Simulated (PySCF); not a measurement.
## Telling isomers of C$_{8}$H$_{12}$N$_{2}$ apart by NMR

PySCF 2.14.0 with density-fitted response routines calculation with geometry: GFN2-xTB and NMR shieldings at PBE0/pcSseg-1/GIAO; one averaged value for each set of equivalent atoms, non-relativistic Hamiltonian, isolated molecule, a single conformation.

Referencing at the same level of theory: TMS for 1H and 13C. Where no couplings were computed, multiplicities follow the n + 1 count of equivalent neighbours, and m marks all less simple cases (inequivalent or close neighbours, rings, F or P nearby). Shifts are as computed. Against solution values, carbons near 30 ppm lie about +3 ppm off and those near 130 ppm about +5 ppm. Of 1211 compounds with measured shifts, 218 miss one by over three times the rms of a fit or turn the order of signals round; such compounds aren't used in these exercises.

(1) Tabulate the signals of `C=CCn1nccc1CC`, `C=C/C(C)=N\N=C(/C)C=C`, `Cc1cnn(C)c1C1CC1` and their relative energies.

(2) What is the quickest way to tell C=CCn1nccc1CC from Cc1cnn(C)c1C1CC1?

(3) What is the quickest way to tell C=C/C(C)=N\N=C(/C)C=C from Cc1cnn(C)c1C1CC1?

(4) What is the quickest way to tell C=CCn1nccc1CC from C=C/C(C)=N\N=C(/C)C=C?

Answers

(1) 
```json
{"SMILES": "C=CCn1nccc1CC", "carbon types": "1×C 3×CH 3×CH2 1×CH3", "δC": "148.8, 146.2, 141.9, 123.0, 111.2, 58.2, 22.8, 18.3", "δH": "7.43 (m, 1H), 6.20 (m, 1H), 6.19 (m, 1H), 5.61 (m, 1H), 5.46 (m, 1H), 4.92 (d, 2H), 2.89 (q, 2H), 1.15 (t, 3H)", "E rel. (kcal/mol)": "0.5"}
{"SMILES": "C=C/C(C)=N\\N=C(/C)C=C", "carbon types": "2×C 2×CH 2×CH2 2×CH3", "δC": "147.4, 135.5, 135.0, 131.4, 125.2, 120.6, 21.6, 12.5", "δH": "6.78 (m, 1H), 6.35 (m, 1H), 5.67 (m, 1H), 5.61 (m, 1H), 5.59 (m, 1H), 5.53 (m, 1H), 2.20 (s, 3H), 1.78 (s, 3H)", "E rel. (kcal/mol)": "35.1"}
{"SMILES": "Cc1cnn(C)c1C1CC1", "carbon types": "2×C 2×CH 2×CH2 2×CH3", "δC": "142.4, 141.4, 120.6, 38.4, 11.6, 8.5, 7.2", "δH": "7.18 (s, 1H), 3.95 (s, 3H), 2.22 (s, 3H), 1.74 (m, 1H), 0.89 (m, 2H), 0.56 (m, 2H)", "E rel. (kcal/mol)": "0.0"}
```

Energies are electronic energies at PBE0/pcSseg-1 on these geometries, without zero-point or thermal terms, each for the one conformer computed, which needn't be the lowest.

(2) Count the carbon signals: 8 against 7. The first has a terminal =CH2 carbon at 123.0 ppm, the second a three-membered-ring carbon (CH) at 8.5 ppm. Their most deshielded carbons lie at 148.8 and 142.4 ppm.

(3) Count the carbon signals: 8 against 7. The first has a terminal =CH2 carbon at 125.2 ppm, the second a three-membered-ring carbon (CH) at 8.5 ppm. Their most deshielded carbons lie at 147.4 and 142.4 ppm. In the proton spectra the most deshielded non-exchanging signals are 6.78 (m, 1H) and 7.18 (s, 1H).

(4) Both give the same number of carbon signals, but DEPT or the intensities differ. The first has an allylic sp3 CH2 bonded to N at 58.2 ppm, the second a C=N carbon (C) at 131.4 ppm. Their most deshielded carbons lie at 148.8 and 147.4 ppm. In the proton spectra the most deshielded non-exchanging signals are 7.43 (m, 1H) and 6.78 (m, 1H).

Cost: 3 timed runs behind this (PBE0/pcSseg-1 NMR shielding; inputs of 22 atoms) needed 31 to 51 s of wall time each, on one thread of various AMD EPYC, Arm Neoverse and Intel Xeon processors. The hosts were shared with other jobs.
